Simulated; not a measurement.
Results of a calculation; reference values are marked as such.
All-electron atom: neutral hassium in [Rn] 5f14 6d6 7s2.

Level of theory: Dirac Kohn-Sham, relativistic LDA (MacDonald-Vosko exchange, VWN5 correlation), spin-unpolarised, spherical densities, finite nucleus; open shells fill j = l - 1/2 first; Fermi nuclear charge, rms radius 5.97 fm (estimated from 0.836 A^(1/3) + 0.57 fm) (a radial shooting solver on a logarithmic mesh with Libxc functionals).

Energy parts (eV):
part                       energy
total                 -1162286.65
kinetic                1585566.24
electron-nucleus      -3154749.30
Hartree                 420591.18
exchange-correlation    -13694.76

Orbitals (lengths in bohr, moments of r in powers of bohr; <r^-3> diverges for s and p1/2):
orbital  occ.  eigenvalue (eV)       <r^4>      <r>  <r^-3>  small-component weight
1s1/2       2        -171940.3   8.045e-08  0.01059       -                1.86e-01
2s1/2       2        -34331.64   9.907e-06  0.04345       -                4.55e-02
2p1/2       2        -33379.72   5.287e-06  0.03412       -                4.59e-02
2p3/2       4        -24716.66  0.00001403  0.04671   63530                3.57e-02
3s1/2       2        -9104.602   0.0003536   0.1144       -                1.60e-02
3p1/2       2        -8649.187   0.0002880   0.1062       -                1.60e-02
3p3/2       4        -6568.747   0.0005825   0.1286   16970                1.29e-02
3d3/2       4        -5860.496   0.0003523   0.1097    3077                1.29e-02
3d5/2       6        -5485.633   0.0004237   0.1160    2119                1.22e-02
4s1/2       2        -2539.068    0.006694   0.2457       -                6.15e-03
4p1/2       2        -2319.719    0.006503   0.2415       -                6.07e-03
4p3/2       4        -1735.103     0.01199   0.2831    4883                4.89e-03
4d3/2       4        -1393.234     0.01149   0.2747   860.5                4.67e-03
4d5/2       6        -1294.465     0.01338   0.2860   572.2                4.42e-03
4f5/2       6        -842.1448     0.01132   0.2657   154.1                4.07e-03
4f7/2       8        -813.4085     0.01215   0.2710   140.6                3.97e-03
5s1/2       2        -628.5216      0.1002   0.4895       -                2.28e-03
5p1/2       2        -532.6606      0.1111   0.4993       -                2.17e-03
5p3/2       4        -369.5929      0.2068   0.5835    1352                1.69e-03
5d3/2       4        -229.9572      0.2867   0.6231   211.6                1.46e-03
5d5/2       6        -206.2611      0.3394   0.6497   137.5                1.36e-03
6s1/2       2        -102.6284       2.007    1.033       -                6.19e-04
6p1/2       2         -70.4300       2.864    1.118       -                5.27e-04
5f5/2       6         -44.5719      0.9756   0.7936   25.10                9.13e-04
6p3/2       4         -40.4002       6.665    1.370   229.9                3.52e-04
5f7/2       8         -40.0773       1.097   0.8145   22.35                8.73e-04
7s1/2       2          -7.6819       128.0    2.812       -                7.80e-05
6d3/2       4          -6.3065       43.04    1.998   18.06                1.65e-04
6d5/2       2          -4.4199       68.16    2.201   10.33                1.36e-04

The highest occupied level is 6d5/2 at -4.420 eV. The electron density at the nucleus is 2.406e+07 e/bohr^3. For comparison, the ionisation energy in NIST's Atomic Spectra Database is 7.6 eV (semi-empirical). In exact Kohn-Sham theory the highest level is minus the ionisation energy, but local and semilocal functionals leave it too shallow, through self-interaction and a potential that decays too fast; potentials with the right tail come closer.

Beside tabulated values, note that spin-unpolarised runs miss the spin-polarisation part of the exchange energy of open shells.

Run time: the calculation behind this took 0.23 s on one thread (processor not recorded).
